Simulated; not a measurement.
A set of 12 reactions (isomerisation), with CCSD(T)/CBS values in kJ/mol:

```
                                          reaction      ΔE
                     `C=C(O)C(F)F` → `CC(=O)C(F)F`   -37.8
`[CH3][AlH][CH2][GeH3]` → `[CH3][GeH2][CH2][AlH2]`    13.8
     `[CH3][AlH][O][SiH2]C` → `C[SiH2][AlH][CH2]O`   379.1
         `N[SiH2]N[SiH2]Cl` → `N[Si](N)([SiH3])Cl`    54.3
                          `COC=C(O)O` → `C1OCOCO1`    -7.0
 `F[SiH](F)[CH2][GeH3]` → `F[CH2][GeH]([F])[SiH3]`   345.6
                     `Br[SiH]1CC1` → `C=C[SiH2]Br`   -41.9
          `C[O][GaH][O]C` → `C[CH2][Ga]([OH])[OH]`  -153.1
                     `N[SiH2]OCO` → `OC(O)N[SiH3]`   137.4
                  `B[SiH](C)N=C` → `C=CB(N)[SiH3]`  -143.6
                           `OCC(O)O` → `CC(O)(O)O`   -44.4
          `[CH2]1O[CH2][AlH]1` → `O/C=[CH]\[AlH2]`   -91.1
```

Gas-phase electronic energies from the program, PBE0-D4/def2-TZVP geometries. CBS: MP2 limit from def2 TZ/QZ plus the TZ coupled-cluster correction, frozen cores. DFT in def2-TZVPP. For Br, Ga, Ge outer-core shells are correlated without core-valence functions, which leaves a few kJ/mol of doubt a bond. Scalar relativity is left out up to krypton. One conformer a species, not always the lowest. Close contacts that the SMILES don't draw, and that count in the energies: Al···O 2.40 Å in `[CH2]1O[CH2][AlH]1`.

Problem. Give the mean, mean absolute and largest difference (level minus CCSD(T)/CBS, kJ/mol) for: PBE-D4, r2SCAN-D4, ωB97X-V, ωB97M-V, PBE, r2SCAN, MP2/def2-TZVPP, SCS-MP2/def2-TZVPP, CCSD/def2-TZVPP, HF/def2-QZVPP, MP2/def2-QZVPP, SCS-MP2/def2-QZVPP, HF/CBS(def2), MP2/CBS(def2). (Best estimate.)

Solution. Computed: 
```json
{"level": "PBE-D4", "mean": "-6.1", "mean absolute": "15.5", "largest": "-42.9"}
{"level": "r2SCAN-D4", "mean": "-0.2", "mean absolute": "6.3", "largest": "15.1"}
{"level": "ωB97X-V", "mean": "-1.4", "mean absolute": "9.3", "largest": "-22.2"}
{"level": "ωB97M-V", "mean": "1.0", "mean absolute": "3.8", "largest": "12.6"}
{"level": "PBE", "mean": "-5.6", "mean absolute": "15.6", "largest": "-44.5"}
{"level": "r2SCAN", "mean": "-0.1", "mean absolute": "6.3", "largest": "15.2"}
{"level": "MP2/def2-TZVPP", "mean": "2.6", "mean absolute": "5.0", "largest": "16.2"}
{"level": "SCS-MP2/def2-TZVPP", "mean": "2.1", "mean absolute": "5.0", "largest": "13.2"}
{"level": "CCSD/def2-TZVPP", "mean": "-0.2", "mean absolute": "3.6", "largest": "11.4"}
{"level": "HF/def2-QZVPP", "mean": "3.5", "mean absolute": "17.0", "largest": "36.2"}
{"level": "MP2/def2-QZVPP", "mean": "3.7", "mean absolute": "6.0", "largest": "18.9"}
{"level": "SCS-MP2/def2-QZVPP", "mean": "3.2", "mean absolute": "4.9", "largest": "16.0"}
{"level": "HF/CBS(def2)", "mean": "3.7", "mean absolute": "17.1", "largest": "36.3"}
{"level": "MP2/CBS(def2)", "mean": "3.8", "mean absolute": "6.6", "largest": "18.8"}
```

The largest T1 diagnostic in the set is 0.014, for `C[O][GaH][O]C` (customary mark 0.02).

CCSD(T)/CBS is a level of theory with its own doubt, and the functionals carry their triple-zeta basis error, so these figures describe this set and don't rank the functionals.

Wall times of runs on species here (9 to 14 atoms): PBE-D4/def2-TZVPP single point (24 runs), 0.9 to 5.5 s each on 2 to 4 threads; r2SCAN-D4/def2-TZVPP single point (24 runs), 1.4 to 9 s each on 2 to 4 threads; B97M-V/def2-TZVPP single point (7 runs), 4.8 to 13 s each on 2 to 4 threads; wB97M-V/def2-TZVPP single point (24 runs), 3 to 20 s each on 2 to 4 threads; PBE0-D4/def2-TZVP relaxation (24 runs), 8 s to 3.3 min each on 2 to 4 threads, plus one NVIDIA H100 GPU for 3 of the runs; CCSD(T)/def2-TZVPP single point (24 runs), 4.3 s to 15 min each on 2 to 4 threads, plus one NVIDIA H100 GPU for 3 of the runs. They ran on various AMD EPYC, Arm Neoverse and Intel Xeon processors. The hosts and some GPUs were shared, so the times are rough. The program was a development build.
